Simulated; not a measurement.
Results of a calculation; reference values are marked as such.
Og, 118 electrons, occupied as [Rn] 5f14 6d10 7s2 7p6 (a chosen configuration; the ground configuration is not known). Level of theory: scalar-relativistic Kohn-Sham, PBE, spin-unpolarised, spherical densities, finite nucleus; Fermi nuclear charge, rms radius 6.14 fm (estimated from 0.836 A^(1/3) + 0.57 fm); hard spherical wall at 12 bohr (a radial shooting solver on a logarithmic mesh with Libxc functionals).

Local quantities along the radius. ELF = 1/(1 + alpha^2) is the electron localisation function; alpha = (tau - tau_W)/tau_unif compares the Pauli kinetic energy density with that of the uniform gas; r v_xc is r times the local exchange-correlation potential (hartree bohr); 4 pi r^2 rho is in e/bohr. tau is taken from the large components.

| r (bohr) | ELF | alpha | r v_xc | 4 pi r^2 rho |
|---|---|---|---|---|
| 0.0005902 | 1.000 | 0.01054 | -0.1916 | 59.70 |
| 0.0006926 | 1.000 | 0.01209 | -0.2038 | 69.38 |
| 0.0008127 | 1.000 | 0.01401 | -0.2173 | 80.13 |
| 0.0009614 | 1.000 | 0.01653 | -0.2331 | 92.53 |
| 0.001128 | 1.000 | 0.01960 | -0.2498 | 105.3 |
| 0.001324 | 0.999 | 0.02354 | -0.2680 | 118.9 |
| 0.001566 | 0.999 | 0.02902 | -0.2887 | 133.6 |
| 0.001838 | 0.999 | 0.03605 | -0.3098 | 147.7 |
| 0.002157 | 0.998 | 0.04569 | -0.3320 | 161.3 |
| 0.002551 | 0.996 | 0.06003 | -0.3560 | 174.2 |
| 0.002994 | 0.994 | 0.07991 | -0.3790 | 184.3 |
| 0.003514 | 0.988 | 0.1094 | -0.4016 | 191.5 |
| 0.004156 | 0.976 | 0.1571 | -0.4239 | 195.0 |
| 0.004878 | 0.950 | 0.2285 | -0.4431 | 193.9 |
| 0.005724 | 0.896 | 0.3410 | -0.4597 | 188.6 |
| 0.006771 | 0.783 | 0.5263 | -0.4743 | 179.5 |
| 0.007946 | 0.619 | 0.7842 | -0.4856 | 169.3 |
| 0.009325 | 0.453 | 1.099 | -0.4954 | 160.7 |
| 0.01103 | 0.348 | 1.368 | -0.5072 | 157.1 |
| 0.01294 | 0.338 | 1.400 | -0.5319 | 162.1 |
| 0.01519 | 0.412 | 1.195 | -0.5840 | 177.1 |
| 0.01797 | 0.553 | 0.8990 | -0.6623 | 201.5 |
| 0.02109 | 0.680 | 0.6853 | -0.7404 | 227.3 |
| 0.02475 | 0.750 | 0.5769 | -0.8076 | 246.9 |
| 0.02927 | 0.750 | 0.5771 | -0.8567 | 252.1 |
| 0.03435 | 0.668 | 0.7053 | -0.8781 | 239.7 |
| 0.04031 | 0.506 | 0.9881 | -0.8785 | 217.5 |
| 0.04769 | 0.364 | 1.323 | -0.8780 | 200.0 |
| 0.05596 | 0.371 | 1.303 | -0.9295 | 203.1 |
| 0.06567 | 0.512 | 0.9761 | -1.053 | 225.5 |
| 0.07769 | 0.661 | 0.7163 | -1.181 | 249.7 |
| 0.09116 | 0.686 | 0.6764 | -1.244 | 248.7 |
| 0.107 | 0.569 | 0.8704 | -1.235 | 219.3 |
| 0.1266 | 0.378 | 1.282 | -1.189 | 184.1 |
| 0.1485 | 0.372 | 1.299 | -1.236 | 176.5 |
| 0.1743 | 0.554 | 0.8981 | -1.405 | 192.9 |
| 0.2062 | 0.690 | 0.6695 | -1.530 | 198.4 |
| 0.2419 | 0.654 | 0.7279 | -1.511 | 167.4 |
| 0.2839 | 0.442 | 1.124 | -1.378 | 118.9 |
| 0.3358 | 0.297 | 1.537 | -1.267 | 88.05 |
| 0.3941 | 0.462 | 1.079 | -1.407 | 86.18 |
| 0.4625 | 0.635 | 0.7574 | -1.542 | 88.45 |
| 0.5471 | 0.616 | 0.7898 | -1.551 | 76.81 |
| 0.642 | 0.501 | 0.9986 | -1.466 | 57.77 |
| 0.7534 | 0.434 | 1.142 | -1.385 | 42.27 |
| 0.8913 | 0.488 | 1.024 | -1.363 | 32.29 |
| 1.046 | 0.554 | 0.8965 | -1.348 | 25.23 |
| 1.227 | 0.541 | 0.9216 | -1.293 | 18.64 |
| 1.452 | 0.475 | 1.051 | -1.207 | 12.78 |
| 1.704 | 0.446 | 1.114 | -1.134 | 8.854 |
| 2 | 0.491 | 1.018 | -1.088 | 6.279 |
| 2.365 | 0.583 | 0.8450 | -1.047 | 4.387 |
| 2.776 | 0.645 | 0.7426 | -0.9888 | 2.956 |
| 3.257 | 0.637 | 0.7543 | -0.8912 | 1.793 |
| 3.853 | 0.537 | 0.9277 | -0.7432 | 0.9077 |
| 4.522 | 0.355 | 1.347 | -0.6042 | 0.3986 |
| 5.306 | 0.159 | 2.296 | -0.5118 | 0.1448 |
| 6.277 | 0.041 | 4.814 | -0.4150 | 0.03940 |
| 7.366 | 0.007 | 11.82 | -0.2909 | 0.008660 |
| 8.644 | 0.001 | 36.05 | -0.1726 | 0.001382 |
| 10.23 | 0.000 | 162.9 | -0.08199 | 0.0001214 |

On this mesh the ELF has minima near r = 0.013, 0.048, 0.15, 0.34, 0.75, 1.7 bohr, which separate the shells, and maxima near 0.025 (0.75), 0.091 (0.69), 0.21 (0.69), 0.46 (0.64), 1.0 (0.55), 2.8 (0.64).

Run time: the run behind this took 0.19 s on one thread of Intel Xeon Platinum 8375C. The host was shared with other jobs.
